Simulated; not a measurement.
Ac41+, 48 electrons, occupied as [Kr] 4d10 4f2 (the NIST ground configuration).

All-electron calculation, Dirac Kohn-Sham, PBE, spin-unpolarised, spherical densities, finite nucleus; open shells fill j = l - 1/2 first; Fermi nuclear charge, rms radius 5.6697 fm. Program: a radial shooting solver on a logarithmic mesh with Libxc functionals.

Energy parts (eV):
total: -673828.33
kinetic: 815812.36
electron-nucleus: -1642410.41
Hartree: 163100.28
exchange-correlation: -10330.56

Orbitals (lengths in bohr, moments of r in powers of bohr; r(max) is where P^2 peaks):
1s1/2: occ. 2; eigenvalue (eV) -108482.4; <r^4> 2.337e-07; r(max) 0.008617; <1/r> 115.6; <r> 0.01434
2s1/2: occ. 2; eigenvalue (eV) -21414.12; <r^4> 0.00003224; r(max) 0.05105; <1/r> 29.03; <r> 0.05946
2p1/2: occ. 2; eigenvalue (eV) -20704.74; <r^4> 0.00001859; r(max) 0.03672; <1/r> 29.00; <r> 0.04833
2p3/2: occ. 4; eigenvalue (eV) -17455.55; <r^4> 0.00003334; r(max) 0.04527; <1/r> 21.93; <r> 0.05815
3s1/2: occ. 2; eigenvalue (eV) -6615.717; <r^4> 0.001121; r(max) 0.1436; <1/r> 10.66; <r> 0.1539
3p1/2: occ. 2; eigenvalue (eV) -6293.817; <r^4> 0.0009532; r(max) 0.1331; <1/r> 10.57; <r> 0.1448
3p3/2: occ. 4; eigenvalue (eV) -5542.704; <r^4> 0.001443; r(max) 0.1500; <1/r> 8.715; <r> 0.1620
3d3/2: occ. 4; eigenvalue (eV) -5025.719; <r^4> 0.0009166; r(max) 0.1157; <1/r> 8.599; <r> 0.1400
3d5/2: occ. 6; eigenvalue (eV) -4870.600; <r^4> 0.001033; r(max) 0.1202; <1/r> 8.213; <r> 0.1451
4s1/2: occ. 2; eigenvalue (eV) -2769.896; <r^4> 0.01874; r(max) 0.3117; <1/r> 4.852; <r> 0.3201
4p1/2: occ. 2; eigenvalue (eV) -2625.975; <r^4> 0.01855; r(max) 0.3067; <1/r> 4.765; <r> 0.3165
4p3/2: occ. 4; eigenvalue (eV) -2401.630; <r^4> 0.02570; r(max) 0.3357; <1/r> 4.136; <r> 0.3447
4d3/2: occ. 4; eigenvalue (eV) -2172.783; <r^4> 0.02435; r(max) 0.3201; <1/r> 4.001; <r> 0.3346
4d5/2: occ. 6; eigenvalue (eV) -2127.775; <r^4> 0.02652; r(max) 0.3281; <1/r> 3.869; <r> 0.3424
4f5/2: occ. 2; eigenvalue (eV) -1847.490; <r^4> 0.02028; r(max) 0.2695; <1/r> 3.673; <r> 0.3150
4f7/2: occ. 0; eigenvalue (eV) -1834.304; <r^4> 0.02103; r(max) 0.2727; <1/r> 3.625; <r> 0.3184

The highest occupied level is 4f5/2 at -1847.5 eV. Summed over all electrons, <r^2> = 3.037 bohr^2, which gives a Langevin (diamagnetic) susceptibility term of -2.41 x 10^-6 cm^3/mol.

The run behind this took 0.12 s of wall time on one thread (processor not recorded).
